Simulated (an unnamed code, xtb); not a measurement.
Pulling on the C3–H5 bond in C2H6Zn (SMILES C[CH2][ZnH]) (multiplicity 1 held, fragments rigid). Energies count from the point at 1.095 Å.
Geometry at that point (charge 0, multiplicity 1):
```xyz
9

Zn    -0.1040     0.1481     0.8335
H     -0.3450     0.8644     2.1845
C      0.2022    -0.7601    -0.8850
C      0.1842     0.1511    -2.1212
H     -0.5549    -1.5440    -0.9868
H      1.1618    -1.2826    -0.8191
H      0.9537     0.9247    -2.0678
H     -0.7747     0.6615    -2.2367
H      0.3601    -0.4128    -3.0427
```

```csv
level,energy at R = 3.503 Å (kcal/mol),cost
GFN2-xTB,117.83,-
R-HF/def2-SVP,171.58,-
U-HF/def2-SVP,83.95,-
R-MP2/def2-SVP,147.04,-
U-MP2/def2-SVP,106.45,-
R-SCS-MP2/def2-SVP,140.99,-
U-SCS-MP2/def2-SVP,107.27,-
R-CCSD/def2-SVP,119.04,-
U-CCSD/def2-SVP,105.84,-
R-CCSD(T)/def2-SVP,85.77,-
U-CCSD(T)/def2-SVP,106.46,-
"CASSCF(2,2)/def2-SVP",95.22,-
"SC-NEVPT2 on CASSCF(2,2)/def2-SVP",104.69,×1
"FIC-NEVPT4(SD) on CASSCF(2,2)/def2-SVP",105.44,×1
"FIC-MRCISD on CASSCF(2,2)/def2-SVP",104.07,-
"FIC-MRCISD+Q on CASSCF(2,2)/def2-SVP",105.63,×2
```

The rows run from 83.95 (U-HF/def2-SVP) to 171.58 kcal/mol (R-HF/def2-SVP). In def2-SVP the value moves U-HF 83.95, U-MP2 106.45, U-CCSD 105.84, U-CCSD(T) 106.46, a shift of 22.50 from U-HF to U-CCSD(T). At this long bond restricted coupled cluster breaks down: R-CCSD ends too high (119.04) and R-CCSD(T) too low (85.77), against 104.07 to 105.63 kcal/mol from the NEVPT and MRCI levels, which is a failure of the method on a closed-shell reference and not the bond's true energy.

Restricted levels (R-, RO-) in cc, def2 and unpolarised 6-31G sets keep to the state of the molecule at rest. U- levels take the lowest unrestricted solution at each point, which mixes spins at long bonds. Active spaces are followed from a long bond inwards. Curves can end on different states.

Cores are frozen in the correlated methods.

Doubts at one or more of the structures used: a restricted determinant that unrestricted orbitals would lower (R-HF/def2-SVP, R-MP2/def2-SVP, R-SCS-MP2/def2-SVP, R-CCSD/def2-SVP, R-CCSD(T)/def2-SVP); a spin-contaminated determinant (U-HF/def2-SVP, U-MP2/def2-SVP, U-SCS-MP2/def2-SVP, U-CCSD/def2-SVP, U-CCSD(T)/def2-SVP); other coupled-cluster roots lie near (R-CCSD/def2-SVP, R-CCSD(T)/def2-SVP); T1 above 0.05 (R-CCSD/def2-SVP, R-CCSD(T)/def2-SVP).

Run with the unnamed code (Gaussian basis) for Hartree–Fock, density functionals and correlated methods; xtb for the GFN methods. Values without a source in brackets are computed. The GFN methods have no spin term and hold the electronic entropy of 300 K.

Costs are rough ratios of core time to FIC-NEVPT4(SD) on CASSCF(2,2)/def2-SVP (about 9 s over the structures, on one shared machine); a dash marks a level with no comparable run of its own.

The unnamed code is a first-principles code.
